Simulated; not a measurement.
`C#C[SiH2]P` + `BC` → `BCC#C` + `[SiH3]P`  (formal exchange of groups at a C–Si bond)

Isolated molecules relaxed with PBE0-D4/def2-TZVP; ΔE leaves out vibrations. CCSD(T)/CBS adds triple-zeta CCSD(T) − MP2 to the extrapolated MP2 energy (def2 sets, frozen cores). This one scheme is used for every species. Functionals use def2-TZVPP. HSE06 is defined as in plane-wave codes. Each species was taken in one conformer, which may not be the lowest.

(1) Is it downhill or uphill in electronic energy at CCSD(T)/CBS, and by how much? (Estimate.)

(2) What do these levels give: PBE0-D4, HSE06-D4, PBE-QIDH, revPBE, BLYP, SCS-MP2/def2-QZVPP? (An estimate is asked.)

(3) What do rigid-rotor, harmonic-oscillator terms from PBE0-D4/def2-TZVP frequencies (298.15 K, 1 bar) make of the CCSD(T)/CBS value? (Best estimate.)

Largest T1 diagnostic among the species: 0.014.

## Answers

(1) The calculation gave: Uphill: ΔE = +14.7 kcal/mol.

(2) Computed: PBE0-D4 13.0, HSE06-D4 13.0, PBE-QIDH 13.7, revPBE 13.3, BLYP 13.8, SCS-MP2/def2-QZVPP 15.0 kcal/mol.

(3) The calculation gave: ΔZPE = -1.1 kcal/mol, ΔH = +13.5 kcal/mol, ΔS = 1 J/(mol·K), ΔG = +13.4 kcal/mol.

At CCSD(T), def2-SVP lies −2.8 kcal/mol from the extrapolated value and def2-TZVPP −0.2 kcal/mol. Leaving LDA and LC-ωPBE aside and taking each functional with its dispersion term where it has one, the values, not all of them listed here, spread over 1.8 kcal/mol, from PBE0-D4 to B97M-V. LDA lies −1.9 kcal/mol from PBE without D4. In def2-TZVPP, CCSD(T) changes the Hartree–Fock value by +1.3 kcal/mol (the triples alone add +0.4 kcal/mol) and MP2 changes it by +2.0 kcal/mol.

Wall-clock times of runs on species here (7 to 9 atoms): CCSD(T)/def2-SVP single point (4 runs), 0.81 to 3.1 s each; B97M-V/def2-TZVPP single point (4 runs), 3.1 to 15 s each; PBE0-D4/def2-TZVP relaxation (4 runs), 12 to 33 s each; PBE0-D4/def2-TZVP vibrational analysis (4 runs), 38 s to 2.7 min each. They ran on 2 threads of Arm Neoverse V1 or Intel Xeon Platinum 8581C (where recorded). Some hosts were shared with other jobs. The program was a development build.
